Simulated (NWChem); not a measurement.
# CH5NOSi2; SMILES [Si@H]1([SiH3])N=CO1

```xyz
10

Si    -0.0058     2.0193     0.2542
Si     0.0814    -0.1525    -0.6305
N      1.1333    -1.3465     0.1803
C      0.0150    -1.8829     0.5250
O     -1.1166    -1.2347     0.0654
H     -0.0535     1.9500     1.7372
H      1.2034     2.7747    -0.1709
H     -1.2170     2.7218    -0.2494
H      0.0685    -0.2032    -2.1165
H     -0.1497    -2.7767     1.1321
```
Atoms are numbered in this order, from 1.

Results from NWChem. Pople sets run with spherical d functions. Coordinates come from a B3LYP/6-31G* (spherical d) optimisation. Hybrids' shares of exact exchange are those that their runs print; pure functionals count as 0. The functionals differ in more than this share.

| row | share of exact exchange | orbital gap (eV) |
|---|---|---|
| PBE/6-31G* | 0.00 | 4.40 |
| KT2/6-31G* | 0.00 | 4.49 |
| B3LYP/6-31G* | 0.20 | withheld |
| PBE0/6-31G* | 0.25 | 6.83 |
| MPW1K/6-31G* | 0.43 | 8.58 |

**Question.** Fit a straight line of the last column on the one before it, predict the withheld value, and compare with the run.

**Answer.** 
1. Means of the 4 shown rows: x = 0.170, y = 6.075. Slope Σ(x − x̄)(y − ȳ)/Σ(x − x̄)² = 1.266/0.1318 = 9.605; intercept 4.442.
2. The shown rows scatter about the line by 0.033 (root mean square); the largest residual is +0.05, at KT2/6-31G*.
3. At x = 0.20 (B3LYP/6-31G*; inside the shown range) the line gives 6.36.
4. The run gives 6.37, +0.01 from the line, 0.3 times the scatter.
